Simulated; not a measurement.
Calculated with an electronic-structure code (gas phase, PBE0-D4/def2-TZVP geometries, no zero-point term in ΔE). CCSD(T)/CBS is the MP2 limit (def2-TZVPP, def2-QZVPP) plus CCSD(T) − MP2 in def2-TZVPP, frozen cores. Functionals use def2-TZVPP. B3LYP here is the variant with VWN-RPA as its local correlation; programs differ in this. For Ge outer-core shells are correlated without core-valence functions, which leaves a few kJ/mol of doubt a bond. Scalar relativity is left out up to krypton.

Reaction (redistribution): `[SiH3][SiH2][GeH3]` + `C[SiH](F)C#N` → `C[SiH]([GeH3])C#N` + `F[SiH2][SiH3]`

| level | ΔE (kJ/mol) | difference from CCSD(T)/CBS |
| --- | --- | --- |
| LDA (SPW92) | 25.0 | 0.6 |
| B3LYP-D4 | 22.1 | -2.3 |
| r2SCAN0-D4 | 26.6 | 2.2 |
| CAM-B3LYP-D4 | 22.5 | -1.9 |
| ωB97X-V | 22.9 | -1.5 |
| ωB97M-V | 24.9 | 0.5 |
| PBE-QIDH | 25.6 | 1.2 |
| revPBE | 22.0 | -2.4 |
| r2SCANh | 26.3 | 1.9 |
| RPA@PBE/def2-TZVPP | 24.1 | -0.3 |
| HF/def2-SVP | 26.4 | 2.0 |
| CCSD(T)/def2-SVP | 29.3 | 4.9 |
| HF/def2-TZVPP | 23.3 | -1.1 |
| CCSD(T)/def2-TZVPP | 25.4 | 1.0 |
| HF/def2-QZVPP | 22.9 | -1.5 |
| MP2/CBS(def2) | 23.8 | -0.6 |
| CCSD(T)/CBS | 24.4 | 0 |

Largest T1 diagnostic among the species: 0.013.

Leaving LDA and LC-ωPBE aside and taking each functional with its dispersion term where it has one, the values, not all of them listed here, spread over 7.8 kJ/mol, from BLYP-D4 to B97M-V. At CCSD(T), def2-SVP lies +4.9 kJ/mol from the extrapolated value and def2-TZVPP +1.0 kJ/mol.

CCSD(T)/CBS has its own doubt, a few kJ/mol and more with outer-core shells, so smaller differences from it don't rank the levels.

Wall-clock times of runs on species here (8 to 12 atoms): BLYP-D4/def2-TZVPP single point (4 runs), 1.1 to 3.6 s each; CCSD(T)/def2-SVP single point (4 runs), 1.1 to 15 s each; wB97M-V/def2-TZVPP single point (4 runs), 4.7 to 16 s each; PBE0-D4/def2-TZVP vibrational analysis (4 runs), 40 s to 5.5 min each. They ran on 2 to 4 threads of Arm Neoverse V1 or Arm Neoverse V2 (where recorded). Some hosts were shared with other jobs. The program was a development build.
